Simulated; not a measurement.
**Molecular dynamics of Ru$_{12}$CF$_{4}$**

The input (input.yaml):

```yaml
crystal:
  lattice:
    - [5.4, 0.0, 0.0]
    - [2.7, 4.676537, 0.0]
    - [0.0, 0.0, 20.2768]
  atoms:
    - { symbol: Ru, position: [0.0, 0.0, 0.0493174] }
    - { symbol: Ru, position: [0.5, 0.0, 0.0493174] }
    - { symbol: Ru, position: [0.0, 0.5, 0.0493174] }
    - { symbol: Ru, position: [0.5, 0.5, 0.0493174] }
    - { symbol: Ru, position: [-0.1666667, 0.3333333, 0.1547779] }
    - { symbol: Ru, position: [0.3333333, 0.3333333, 0.1547779] }
    - { symbol: Ru, position: [-0.1666667, 0.8333333, 0.1547779] }
    - { symbol: Ru, position: [0.3333333, 0.8333333, 0.1547779] }
    - { symbol: Ru, position: [0.0, 0.0, 0.2602383] }
    - { symbol: Ru, position: [0.5, 0.0, 0.2602383] }
    - { symbol: Ru, position: [0.0, 0.5, 0.2602383] }
    - { symbol: Ru, position: [0.5, 0.5, 0.2602383] }
    - { symbol: C, position: [0.2367914, 0.5134709, 0.5276534] }
    - { symbol: F, position: [-0.0059417, 0.5360751, 0.5058112] }
    - { symbol: F, position: [0.4567115, 0.2709374, 0.5058112] }
    - { symbol: F, position: [0.2593469, 0.7334242, 0.5058112] }
    - { symbol: F, position: [0.2367914, 0.5134709, 0.5932456] }
basis:
  ecutwfc: 420.0
kpoints:
  mp_grid: { grid: [3, 3, 1] }
hamiltonian:
  xc: lda
  pseudopotentials: { kind: paw, paw: { folder: soft_1 } }
scf:
  occupations: { method: fermi_dirac, width: 0.1 }
  lower_state_search: "off"
md:
  timestep: 1
  n_steps: 460
  ensemble: nve
  initial_velocities: zero
  seed: 157125
  initial_site_velocities:
    - { site: 12, velocity: [0.0, 0.0, -0.033111] }
    - { site: 13, velocity: [0.0, 0.0, -0.033111] }
    - { site: 14, velocity: [0.0, 0.0, -0.033111] }
    - { site: 15, velocity: [0.0, 0.0, -0.033111] }
    - { site: 16, velocity: [0.0, 0.0, -0.033111] }
  constraints: [{ sites: [0, 1, 2, 3] }]
```

Launched with:

```bash
$ dft run input.yaml --threads 4 --pin off --max-ram 10240MiB --backend cpu --events-out ev --progress --plain --runs-dir out
```

It starts from an unrelaxed structure (largest force component 1.39 eV/Å).

Output, in part (step lines):

```
md step     0: t =     0.00 fs  T =  2975.4 K  F+E_penalty+E_count = -72505.46423648 eV  E_kin = 4.999870 eV  conserved = -72500.46436618 eV  (12 SCF iters)
md step     1: t =     1.00 fs  T =  2976.4 K  F+E_penalty+E_count = -72505.46588383 eV  E_kin = 5.001514 eV  conserved = -72500.46436987 eV  (8 SCF iters)
md step     2: t =     2.00 fs  T =  2978.3 K  F+E_penalty+E_count = -72505.46900368 eV  E_kin = 5.004626 eV  conserved = -72500.46437738 eV  (7 SCF iters)
md step     3: t =     3.00 fs  T =  2980.9 K  F+E_penalty+E_count = -72505.47348109 eV  E_kin = 5.009092 eV  conserved = -72500.46438954 eV  (8 SCF iters)
md step     4: t =     4.00 fs  T =  2984.3 K  F+E_penalty+E_count = -72505.47913691 eV  E_kin = 5.014735 eV  conserved = -72500.46440162 eV  (8 SCF iters)
md step     5: t =     5.00 fs  T =  2988.2 K  F+E_penalty+E_count = -72505.48574587 eV  E_kin = 5.021326 eV  conserved = -72500.46442005 eV  (5 SCF iters)
md step     6: t =     6.00 fs  T =  2992.5 K  F+E_penalty+E_count = -72505.49303242 eV  E_kin = 5.028598 eV  conserved = -72500.46443470 eV  (4 SCF iters)
md step     7: t =     7.00 fs  T =  2997.1 K  F+E_penalty+E_count = -72505.50074172 eV  E_kin = 5.036291 eV  conserved = -72500.46445091 eV  (4 SCF iters)
[... lines left out ...]
md step   459: t =   459.00 fs  T =  1627.2 K  F+E_penalty+E_count = -72503.19857525 eV  E_kin = 2.734283 eV  conserved = -72500.46429193 eV  (5 SCF iters)
md step   460: t =   460.00 fs  T =  1600.0 K  F+E_penalty+E_count = -72503.15293959 eV  E_kin = 2.688616 eV  conserved = -72500.46432400 eV  (8 SCF iters)
```

The steps, from the saved trajectory:

```tsv
time (fs)	T (K)	potential energy less start (eV)	conserved less start (meV/atom)
0	2975	0.000	0.00
15	3035	-0.101	0.00
30	3166	-0.320	-0.01
45	3291	-0.530	-0.01
60	3349	-0.628	-0.01
75	3276	-0.506	-0.02
90	2846	0.216	-0.03
105	1725	2.101	-0.02
120	843	3.584	0.00
135	838	3.591	-0.03
150	920	3.453	-0.02
165	1132	3.098	0.00
180	1776	2.015	-0.02
195	2529	0.751	-0.02
210	3118	-0.241	-0.03
225	3316	-0.573	-0.04
240	3003	-0.046	-0.01
255	2552	0.712	-0.01
270	2083	1.500	0.00
285	1799	1.977	-0.03
300	1526	2.435	-0.01
315	1501	2.478	-0.02
330	1460	2.547	0.00
345	1712	2.122	-0.02
360	2035	1.580	-0.01
375	2431	0.914	-0.01
390	2893	0.139	-0.03
405	3047	-0.121	-0.02
420	3059	-0.141	-0.04
435	2640	0.564	-0.03
450	2041	1.569	-0.04
```

All steps were run. The conserved energy stayed within 0.046 meV per atom of its start (net change 0.0025 meV per atom), so the integration is sound. A run of 0.46 ps of so small a system gives no equilibrium averages. Limits of this set-up: coarse k mesh, slab without dipole correction, no dispersion correction for a molecule that may bind weakly, PAW files made for another functional, a typed lattice constant that wasn't relaxed here.

Mean squared displacements from the first frame to the last: Ru 0.15 Å², C 10.76 Å², F 11.06 Å².

Last frame:

```xyz
17
Lattice="5.4000 0.0000 0.0000 2.7000 4.6765 0.0000 0.0000 0.0000 20.2768" Properties=species:S:1:pos:R:3
Ru 0.000 0.000 1.000
Ru 2.700 0.000 1.000
Ru 1.350 2.338 1.000
Ru 4.050 2.338 1.000
Ru 0.008 1.564 2.764
Ru 2.684 1.565 2.823
Ru 1.329 3.888 2.935
Ru 4.062 3.884 2.836
Ru 0.020 0.066 4.569
Ru 2.676 0.026 4.727
Ru 1.359 2.320 4.753
Ru 4.072 2.307 4.689
C 2.633 1.741 13.912
F 1.401 1.912 13.454
F 3.027 0.481 13.970
F 3.479 2.467 13.220
F 2.533 2.199 15.101
```

Time of the run: 84 min on 4 threads of Arm Neoverse N1 (shared host), peak memory 1.8 GiB.
